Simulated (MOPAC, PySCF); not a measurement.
C$_{3}$H$_{8}$Si, SMILES `[SiH2]=C(C)C`, neutral singlet in the gas phase. 

Cartesian coordinates (Å):
```xyz
12

C      1.4085    -0.1160     0.3257
C     -0.0569    -0.0653     0.0257
C     -0.5138     1.1441    -0.7284
Si    -1.1373    -1.3067     0.5119
H      1.7131     0.7563     0.9174
H      1.7008    -1.0126     0.8759
H      1.9949    -0.0838    -0.6011
H     -1.5873     1.1429    -0.9270
H      0.0066     1.2196    -1.6913
H     -0.2753     2.0597    -0.1729
H     -2.5829    -1.2422     0.2077
H     -0.6703    -2.4959     1.2564
```
Charge 0, spin multiplicity 1.

All levels are single points at this geometry (PBE0-D3(BJ)/def2-TZVP); Pople sets use spherical d functions. Orbital energies aren't observables, and empty levels follow the basis.

B3LYP/6-31G* in PySCF gives dipole (D) = 0.44.

Estimate the dipole (D) from each of these levels: PBE0-D3(BJ)/def2-TZVP in PySCF; B3LYP/3-21G in PySCF; B3LYP/6-311+G** in PySCF; B3LYP/LANL2DZ in PySCF; PBE/6-31G* in PySCF; SVWN5/6-31G* in PySCF; HF/3-21G in PySCF; HF/6-31G* in PySCF; HF/STO-3G in PySCF; PM3 in MOPAC; PM6 in MOPAC; PM7 in MOPAC.


```json
[
 {"level": "PBE0-D3(BJ)/def2-TZVP in PySCF", "dipole (D)": "0.17"},
 {"level": "B3LYP/3-21G in PySCF", "dipole (D)": "0.69"},
 {"level": "B3LYP/6-311+G** in PySCF", "dipole (D)": "0.18"},
 {"level": "B3LYP/LANL2DZ in PySCF", "dipole (D)": "0.66"},
 {"level": "PBE/6-31G* in PySCF", "dipole (D)": "0.62"},
 {"level": "SVWN5/6-31G* in PySCF", "dipole (D)": "0.66"},
 {"level": "HF/3-21G in PySCF", "dipole (D)": "0.50"},
 {"level": "HF/6-31G* in PySCF", "dipole (D)": "0.07"},
 {"level": "HF/STO-3G in PySCF", "dipole (D)": "0.97"},
 {"level": "PM3 in MOPAC", "dipole (D)": "0.41"},
 {"level": "PM6 in MOPAC", "dipole (D)": "1.19"},
 {"level": "PM7 in MOPAC", "dipole (D)": "2.47"}
]
```
